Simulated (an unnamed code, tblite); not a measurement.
Ligand exchange: GaH(CH3)(NH2) + C3H8S → GaH(CH3)(SH) + C3H9N

Species: GaH(CH3)(NH2), singlet; C3H8S (2-propanethiol) `CC(C)S`, singlet; GaH(CH3)(SH), singlet; C3H9N (isopropylamine) `CC(C)N`, singlet. The partners trade NH2 for SH: Ga–NH2 and C–SH bonds give way to Ga–SH and C–NH2.

Shapes, held fixed at every level: PBE0-D4/def2-TZVP. Flexible molecules stand in one conformer, not always the lowest. Programs: unnamed code, tblite 0.8.0. The zero-point and thermal change to 298 K, harmonic and unscaled (PBE0-D4/def2-TZVP), is +4.2 kJ/mol.

```json
{"level": "GFN2-xTB", "kind": "semi-empirical", "ΔH(298 K) (kJ/mol)": "-42.8", "less CCSD(T)/def2-TZVPP": "-14.3"}
{"level": "r2SCAN-D4/def2-TZVPP", "kind": "meta-GGA", "ΔH(298 K) (kJ/mol)": "-32.2", "less CCSD(T)/def2-TZVPP": "-3.7"}
{"level": "PBE0-D4/def2-TZVPP", "kind": "global hybrid", "ΔH(298 K) (kJ/mol)": "-34.8", "less CCSD(T)/def2-TZVPP": "-6.3"}
{"level": "wB97M-V/def2-TZVPP", "kind": "range-separated hybrid", "ΔH(298 K) (kJ/mol)": "-30.2", "less CCSD(T)/def2-TZVPP": "-1.7"}
{"level": "MP2/def2-TZVPP", "kind": "perturbation theory", "ΔH(298 K) (kJ/mol)": "-24.1", "less CCSD(T)/def2-TZVPP": "+4.4"}
{"level": "CCSD(T)/def2-SVP", "kind": "coupled cluster or CI", "ΔH(298 K) (kJ/mol)": "-35.0", "less CCSD(T)/def2-TZVPP": "-6.5"}
{"level": "CCSD/def2-SVP", "kind": "coupled cluster or CI", "ΔH(298 K) (kJ/mol)": "-36.5", "less CCSD(T)/def2-TZVPP": "-8.0"}
{"level": "CCSD(T)/def2-TZVPP", "kind": "coupled cluster or CI", "ΔH(298 K) (kJ/mol)": "-28.5", "less CCSD(T)/def2-TZVPP": "0.0"}
```

The highest level, CCSD(T)/def2-TZVPP, gives ΔH(298 K) = -28.5 kJ/mol; the levels span -42.8 to -24.1. The column of differences is taken from that level and isn't an error. No measured value is set beside it here. Relativity is left out for Ga. Outer-core shells of Ga are correlated in most correlated rows, in sets that cover them unevenly.

Timing: 32 timed runs behind this, on 1 to 4 threads of Arm Neoverse V2 or Intel Xeon at 2.5 GHz (Skylake/Cascade Lake), where recorded. Of these: PBE0-D4/def2-TZVP vibrational analysis in the unnamed code (4 runs, 8 to 13 atoms), 93 s to 2.1 min each on 2 to 4 threads. Each time covers all that its run computed. Some hosts were shared, and the unnamed code was a development build.
